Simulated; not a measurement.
Reaction (ligand exchange at a B–O bond): `C#CBO` + PH₃ → `C#CBP` + H₂O

Gas-phase electronic energies from the program, PBE0-D4/def2-TZVP geometries. CCSD(T)/CBS adds triple-zeta CCSD(T) − MP2 to the extrapolated MP2 energy (def2 sets, frozen cores). This one scheme is used for every species. DFT in def2-TZVPP. HSE06 is defined as in plane-wave codes. Each species was taken in one conformer, which may not be the lowest.

Problem. Is it downhill or uphill in electronic energy at CCSD(T)/CBS, and by how much? (Estimate.)

Solution. Computed: Uphill: ΔE = +107.7 kJ/mol.

Problem. What do these levels give: LDA (SPW92), PBE-D4, r2SCAN0-D4, BHLYP-D4, B2PLYP, PBE-QIDH, BLYP, r2SCAN, r2SCANh, HSE06, LC-ωPBE, HF/def2-QZVPP? (Best estimate.)

Solution. The calculation gave: LDA (SPW92) 105.9, PBE-D4 99.7, r2SCAN0-D4 107.8, BHLYP-D4 116.6, B2PLYP 115.8, PBE-QIDH 108.5, BLYP 115.5, r2SCAN 106.7, r2SCANh 107.5, HSE06 105.2, LC-ωPBE 113.9, HF/def2-QZVPP 129.2 kJ/mol.

Largest T1 diagnostic among the species: 0.017.

At CCSD(T), def2-SVP lies +31.8 kJ/mol from the extrapolated value and def2-TZVPP +6.2 kJ/mol. Leaving LDA and LC-ωPBE aside and taking each functional with its dispersion term where it has one, the values, not all of them listed here, spread over 23.0 kJ/mol, from revPBE-D4 to CAM-B3LYP-D4. LDA lies +3.1 kJ/mol from PBE without D4. In def2-TZVPP, CCSD(T) changes the Hartree–Fock value by −15.6 kJ/mol (the triples alone add −2.9 kJ/mol) and MP2 changes it by −18.5 kJ/mol.

Wall times of runs on species here (3 to 8 atoms): CCSD(T)/def2-SVP single point (4 runs), 0.15 to 1.9 s each; BHLYP-D4/def2-TZVPP single point (4 runs), 0.25 to 2.6 s each; CCSD(T)/def2-QZVPP single point (2 runs), 1.4 to 10 s each; PBE0-D4/def2-TZVP vibrational analysis (4 runs), 0.8 to 94 s each. They ran on 2 threads of Arm Neoverse V1 or Arm Neoverse V2 (where recorded). Some hosts were shared with other jobs. The program was a development build.
